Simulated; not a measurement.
All-electron atom: the iron ion Fe3+ in [Ar] 3d5.

All-electron calculation, non-relativistic Kohn-Sham, TPSS, spin-unpolarised, spherical densities, point nucleus; meta-GGA in the generalised Kohn-Sham scheme. Program: a radial shooting solver on a logarithmic mesh with Libxc functionals.

Energy parts (eV):
total: -34324.604
kinetic: 34299.168
electron-nucleus: -80808.692
Hartree: 13665.565
exchange-correlation: -1480.646

Orbitals (lengths in bohr, moments of r in powers of bohr; r(max) is where P^2 peaks; r(90%) holds 90 % of the orbital's charge):
orbital  occ.  eigenvalue (eV)  <1/r>  r(90%)   r(max)
1s          2        -6985.534  25.53   0.105  0.03895
2s          2        -847.4269  5.471   0.417   0.2249
2p          6        -735.1260  5.416   0.387   0.1808
3s          2        -130.0426  1.733    1.21   0.7052
3p          6         -96.9393  1.614    1.30   0.7122
3d          5         -43.2901  1.316    1.65   0.6916

The highest occupied level is 3d at -43.290 eV. The density falls to 0.001 e/bohr^3 at r = 2.74 bohr. Virial ratio -V/T = 2.00074. For comparison, the ionisation energy in NIST's Atomic Spectra Database is 54.91 eV (measured). In exact Kohn-Sham theory the highest level is minus the ionisation energy, but local and semilocal functionals leave it too shallow, through self-interaction and a potential that decays too fast; potentials with the right tail come closer. Summed over all electrons, <r^2> = 13.27 bohr^2, which gives a Langevin (diamagnetic) susceptibility term of -10.5 x 10^-6 cm^3/mol.

Beside tabulated values, note that spin-unpolarised runs miss the spin-polarisation part of the exchange energy of open shells.

The calculation behind this took 0.09 s on one thread (processor not recorded).
